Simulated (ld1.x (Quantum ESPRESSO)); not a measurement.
**actinium (Ac): from the effect back to the setting (TM)**

Base potential:

actinium (Ac), norm-conserving Troullier–Martins (Kleinman–Bylander form), made with ld1.x (Quantum ESPRESSO) 7.5 (PW91, scalar-relativistic). Core [Xe] 4f14 5d10, reference 5f0 6s2 6p6 6d1 7s1 7p0 (charge +1). Waves: 6s (bound): rc 2.80 bohr; 6d (bound): rc 3.80 bohr; 5f (bound, empty): rc 1.85 bohr; 6p (bound): rc 2.55 bohr. Local part: the p channel. Core correction: none.

Occupied shells without a wave of their own: 7s. They enter only through the test configuration that unscreens the potential.

Cutoffs, loose and tight: the cutoffs (Ry, on a coarse ladder) from which the occupation-weighted sum of valence levels, in a spherical-Bessel basis at the reference potential, stays within 10 and 1 mRy of its value at 400 Ry. They do not see the model core or the augmentation charge, which bear on the density cutoff. Test errors are all-electron minus pseudo excitation energies from the reference, over the configurations 5f0 6s2 6p6 6d1 7s2 7p0; 5f0 6s2 6p6 6d1 7s0 7p0; 5f0 6s2 6p6 6d0 7s0 7p0; 5f0 6s1 6p6 6d1 7s2 7p0; 5f0 6s2 6p6 6d2 7s0 7p0; 5f1 6s2 6p6 6d0 7s2 7p0; 5f0 6s2 6p5 6d1 7s2 7p0; variants that change the core or the reference have their own tests. The largest error is taken over the tests solved by every variant that gives reliable tests at all, those not shown here included: 5f0 6s2 6p6 6d0 7s0 7p0; 5f0 6s2 6p6 6d1 7s0 7p0; 5f0 6s2 6p6 6d2 7s0 7p0.

Only the scale of all radii (base = 1) is moved (2 further runs of the sweep failed or gave no value and are left out):

| scale of all radii (base = 1) | cutoff, loose | cutoff, tight | bound ghosts | largest test error (meV) |
| --- | --- | --- | --- | --- |
| 0.77 | 40 Ry | 60 Ry | none | -330 |
| 0.99 | 18 Ry | 35 Ry | none | -2020 over the solved tests; 1 of 7 tests not solved or not reliable |
| 1.06 | 18 Ry | 30 Ry | none | -2720 |
| 1.17 | 15 Ry | 18 Ry | none | -4000 |

Problem. One more run gave cutoff, loose: 35 Ry; cutoff, tight: 45 Ry; bound ghosts: none; largest test error (meV): -794. Which value of the scale of all radii (base = 1) was used?

Solution. 0.87. The tight cutoff moves one way along this sweep, from 60 Ry at 0.77 to 18 Ry at 1.17, which places the run between 0.77 and 0.99.

Run times: 6 timed runs behind this needed 5.3 to 6 s of wall time each (median 5.7 s), on one thread (processor not recorded).
